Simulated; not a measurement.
Consider the formal exchange of groups at the Sn–O bond: `[F][SnH]([F])[O]C(F)(F)F` + `CCI` → `[F][SnH]([F])[I]` + `CCOC(F)(F)F`.

Calculated with an electronic-structure code (gas phase, PBE0-D4/def2-TZVP geometries, no zero-point term in ΔE). CCSD(T)/CBS is the MP2 limit (def2-TZVPP, def2-QZVPP) plus CCSD(T) − MP2 in def2-TZVPP, frozen cores. Functionals use def2-TZVPP. def2 core potentials past Kr. For I, Sn outer-core shells are correlated without core-valence functions, which leaves a few kJ/mol of doubt a bond. Each species was taken in one conformer, which may not be the lowest.

```json
{"species": "`[F][SnH]([F])[O]C(F)(F)F`", "PBE0-D4 energy (Eh)": "-827.23572"}
{"species": "`CCI`", "PBE0-D4 energy (Eh)": "-376.88041"}
{"species": "`[F][SnH]([F])[I]`", "PBE0-D4 energy (Eh)": "-712.32416"}
{"species": "`CCOC(F)(F)F`", "PBE0-D4 energy (Eh)": "-491.81543"}
```

Work out ΔE.

ΔE = (-712.32416) + (-491.81543) − (-827.23572) − (-376.88041) = -0.02346 Eh = -61.6 kJ/mol. CCSD(T)/CBS gives -49.4 kJ/mol.

Largest T1 diagnostic among the species: 0.014.

The D4 term adds +3.9 kJ/mol with B3LYP and +1.8 kJ/mol with PBE0; it sums over pairs of atoms, weighted by their polarisabilities, and B3LYP, whose exchange is more repulsive, gets the larger term. From PBE to PBE0 (25 % exact exchange), in def2-TZVPP and without D4, ΔE moves by −5.0 kJ/mol. In def2-TZVPP, CCSD(T) changes the Hartree–Fock value by +23.1 kJ/mol (the triples alone add +3.4 kJ/mol) and MP2 changes it by +24.7 kJ/mol.

B3LYP here is the variant with VWN-RPA as its local correlation; programs differ in this.

Wall-clock times of runs on species here (5 to 12 atoms): PBE0-D4/def2-TZVPP single point (4 runs), 1.5 to 4.6 s each on 2 to 4 threads, plus one NVIDIA H100 GPU for 2 of the runs; PBE0-D4/def2-TZVP vibrational analysis (3 runs), 51 s to 1.7 min each on 2 to 4 threads, plus one NVIDIA H100 GPU for one of the runs. They ran on AMD EPYC 7R13 or Arm Neoverse V2 (where recorded). Some hosts and some GPUs were shared with other jobs. The program was a development build.
